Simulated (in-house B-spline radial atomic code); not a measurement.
Results of a calculation; reference values are marked as such.
How constants from the nuclear region change with Z: one electron outside [He] 2s2 2p6

All numbers come from a B-spline radial code for spherical atoms: the lowest s state of one electron outside a closed core, no-pair Dirac-Coulomb Hamiltonian, Fermi nucleus, sums over the whole spectrum; no double core polarisation, structure radiation, Breit or QED. The EDM enhancement is the atom's dipole moment over that of its electron, from the effective operator 2ic γ0γ5 p² (published values, as recalled: Rb 26, Cs 124, Fr about 900). A positive field shift raises the level for a larger nucleus, and a dash marks a value not given. The last two columns are at the level of RPA with Brueckner orbitals; nuclear radii are tabulated or, for the heaviest elements, from a formula. The s state needn't be the ground state of the ion.

```csv
species,state,"EDM enhancement, DHF",with RPA and Brueckner orbitals,size of the parity-violating E1 to the next s (1e-11 e bohr per Q_W),field shift (GHz per fm² of <r²>)
Cl⁶⁺,3s1/2,1.15,1.29,0.000158,1.57
Ni¹⁷⁺,3s1/2,5.73,6.02,0.000453,25.1
Zn¹⁹⁺,3s1/2,?,?,?,?
As²²⁺,3s1/2,?,?,?,?
Br²⁴⁺,3s1/2,11.8,12.2,0.0008,82.3
Nb³⁰⁺,3s1/2,19.8,20.4,0.00125,195
Mo³¹⁺,3s1/2,21.5,22.1,0.00134,223
Ru³³⁺,3s1/2,25.1,25.8,0.00155,289
Ce⁴⁷⁺,3s1/2,64.9,66.2,0.00402,1500
Dy⁵⁵⁺,3s1/2,104,106,0.00677,3500
Rn⁷⁵⁺,3s1/2,306,310,0.0259,26400
```

(1) What are the values for Zn¹⁹⁺?

(2) What are the values for As²²⁺?

(3) What power of Z do the end points imply?

## Answers

(1) EDM enhancement, DHF: 7.16; with RPA and Brueckner orbitals: 7.49; size of the parity-violating E1 to the next s (1e-11 e bohr per Q_W): 0.000536; field shift (GHz per fm² of <r²>): 36.2.

(2) EDM enhancement, DHF: 9.75; with RPA and Brueckner orbitals: 10.1; size of the parity-violating E1 to the next s (1e-11 e bohr per Q_W): 0.000684; field shift (GHz per fm² of <r²>): 60.1.

(3) EDM enhancement Z^3.4, parity-violating amplitude per unit weak charge Z^3.1, field shift Z^6.0, between Z = 17 and 86. Relativistic enhancement of the density near the nucleus steepens these powers at high Z; along an isoelectronic series the charge raises the density at the nucleus but also widens the gaps and shrinks the dipoles, which holds the parity-violating amplitude back.

Timing: 11 timed runs behind this took 4.3 to 8.9 s of wall time each (median 5 s), on one thread of various Arm Neoverse and Intel Xeon processors. The hosts were shared with other jobs, which can slow a run.
